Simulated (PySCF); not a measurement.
# How a change of structure moves an absorption spectrum

Computed, not measured: TDDFT wB97X-D/def2-SVPD, vertical, gas phase, core orbitals frozen in the response (PySCF 2.14.0, density-fitted response routines). Geometries: GFN2-xTB; one conformer of each isolated species. Triplets are in the Tamm–Dancoff approximation. 'Strongest' means the level of largest summed f among the lowest 8 singlets; it needn't be the same kind of state in each.

Parent: `C#C[Si@@](N)([SiH3])CC`, with lowest singlet excitation energy 5.94 eV, energy of the strongest computed level 7.25 eV, lowest triplet energy 5.11 eV, HOMO–LUMO gap 10.66 eV. Its spectrum: 5.94 eV (f 0.005); 6.14 eV (f 0.011); 6.29 eV (f 0.004); 6.41 eV (f 0.027); 6.85 eV (f 0.015).

Task: How do these changes move the values? Si replaced by C (`C#C[Si@@](C)(N)CC`); ring closed by a new C-N bond (`C#C[Si@]1([SiH3])CCN1`); terminal N group replaced by H (`C#C[Si@@H]([SiH3])CC`); N replaced by P (`C#C[Si@@]([SiH3])(P)CC`); terminal C group replaced by H (`C#C[Si@@](C)(N)[SiH3]`); ring closed by a new C-Si bond (`C#C[Si@@]1(N)CC[SiH2]1`); C-C bond made double (`C#C[Si@](N)([SiH3])C=C`).

Result: 

| change | SMILES | Δ S1 (eV) | Δ strongest (eV) | Δ T1 (eV) | Δ gap (eV) |
| --- | --- | --- | --- | --- | --- |
| Si replaced by C | C#C[Si@@](C)(N)CC | +0.28 | +0.66 | +0.10 | +0.61 |
| ring closed by a new C-N bond | C#C[Si@]1([SiH3])CCN1 | -0.94 | -0.58 | -0.48 | -1.26 |
| terminal N group replaced by H | C#C[Si@@H]([SiH3])CC | +0.18 | +0.03 | +0.02 | +0.39 |
| N replaced by P | C#C[Si@@]([SiH3])(P)CC | -0.05 | -0.41 | -0.15 | -0.53 |
| terminal C group replaced by H | C#C[Si@@](C)(N)[SiH3] | -0.18 | +0.09 | +0.03 | -0.40 |
| ring closed by a new C-Si bond | C#C[Si@@]1(N)CC[SiH2]1 | -0.59 | -0.97 | -0.34 | -0.86 |
| C-C bond made double | C#C[Si@](N)([SiH3])C=C | +0.03 | -0.47 | -0.71 | +0.06 |

S1 falls most with ring closed by a new C-N bond (-0.94 eV), and it rises most with Si replaced by C (+0.28 eV). S1 is simply the lowest singlet of each species and needn't be the same kind of state throughout. Over these 7 changes the shifts of S1 and of the HOMO–LUMO gap correlate with r = 0.94.

Run times: 8 timed runs behind this (TDDFT wB97X-D/def2-SVPD; inputs of 15 to 18 atoms) needed 69 s to 2 min of wall time each (median 87 s), on one thread of Arm Neoverse N1. The hosts were shared with other jobs, which can slow a run.
